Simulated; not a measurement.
All-electron atom: neutral iodine in [Kr] 4d10 5s2 5p5 (the NIST ground configuration).

Method: Dirac Kohn-Sham, PBE, spin-unpolarised, spherical densities, finite nucleus; open shells fill j = l - 1/2 first; Fermi nuclear charge, rms radius 4.75 fm; computed with a radial shooting solver on a logarithmic mesh with Libxc functionals.

Energy parts (eV):
part                       energy
total                 -193712.495
kinetic                205311.388
electron-nucleus      -470782.545
Hartree                 76700.097
exchange-correlation    -4941.435

Orbitals (lengths in bohr, moments of r in powers of bohr; <r^-3> diverges for s and p1/2; r(90%) holds 90 % of the orbital's charge):
orbital  occ.  eigenvalue (eV)     <r^2>  <r^-3>   <1/r>  r(90%)
1s1/2       2        -32958.03  0.001005       -   56.84  0.0490
2s1/2       2        -5090.343   0.01613       -   13.26   0.181
2p1/2       2        -4776.088   0.01193       -   13.25   0.162
2p3/2       4        -4477.359   0.01322    5230   12.22   0.169
3s1/2       2        -1027.338    0.1127       -   4.730   0.462
3p1/2       2        -897.3860    0.1074       -   4.640   0.457
3p3/2       4        -841.1700    0.1155    1006   4.387   0.473
3d3/2       4        -612.2010   0.09722   160.9   4.241   0.450
3d5/2       6        -600.3806   0.09957   148.8   4.175   0.455
4s1/2       2        -180.2986    0.6189       -   1.900    1.07
4p1/2       2        -134.9532    0.6808       -   1.790    1.13
4p3/2       4        -124.0101    0.7313   196.1   1.708    1.17
4d3/2       4         -51.1460    0.9806   23.85   1.454    1.40
4d5/2       6         -49.4329     1.006   21.84   1.433    1.41
5s1/2       2         -17.3247     4.393       -  0.6647    2.88
5p1/2       2          -7.7282     6.631       -  0.5426    3.61
5p3/2       3          -6.7317     7.358   17.51  0.5134    3.81

The highest occupied level is 5p3/2 at -6.732 eV. Summed over all electrons, <r^2> = 61.60 bohr^2, which gives a Langevin (diamagnetic) susceptibility term of -48.8 x 10^-6 cm^3/mol. For comparison, the ionisation energy in NIST's Atomic Spectra Database is 10.451 eV (measured). In exact Kohn-Sham theory the highest level is minus the ionisation energy, but local and semilocal functionals leave it too shallow, through self-interaction and a potential that decays too fast; potentials with the right tail come closer.

Beside tabulated values, note that spin-unpolarised runs miss the spin-polarisation part of the exchange energy of open shells.

Run time: the run behind this took 0.16 s of wall time on one thread (processor not recorded).
